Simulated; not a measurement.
The numbers below are computed, except where a source is named.
Task: Ionisation of the protactinium ion Pa2+, [Rn] 5f2 6d1, to Pa3+, [Rn] 5f2, under several functionals. Scalar-relativistic Kohn-Sham, spin-polarised, spherical densities, finite nucleus; open shells are filled with parallel spins first (spin-orbit coupling, left out, can overturn this in heavy ions); a radial shooting solver on a logarithmic mesh with Libxc functionals. The NIST Atomic Spectra Database gives 18.6 eV (semi-empirical). Rank these functionals by the error of their Delta-SCF ionisation energy: r2SCAN; Wu-Cohen GGA; PBE; PBEsol; MS2 meta-GGA; revPBE; B86b exchange with PBE correlation; TASK exchange with Perdew-Wang LDA correlation.

Result: From best to worst: B86b exchange with PBE correlation 18.282 eV (-0.318); PBE 18.270 eV (-0.330); Wu-Cohen GGA 18.259 eV (-0.341); PBEsol 18.250 eV (-0.350); MS2 meta-GGA 18.206 eV (-0.394); revPBE 18.188 eV (-0.412); r2SCAN 17.921 eV (-0.679); TASK exchange with Perdew-Wang LDA correlation 16.963 eV (-1.637). Open shells are spherical and high-spin; term and fine-structure splittings are not resolved. Spin-orbit splitting is averaged out at the scalar-relativistic level.

Run times: 16 timed runs behind this needed 0.3 to 0.36 s of wall time each (median 0.34 s), on one thread (processor not recorded).
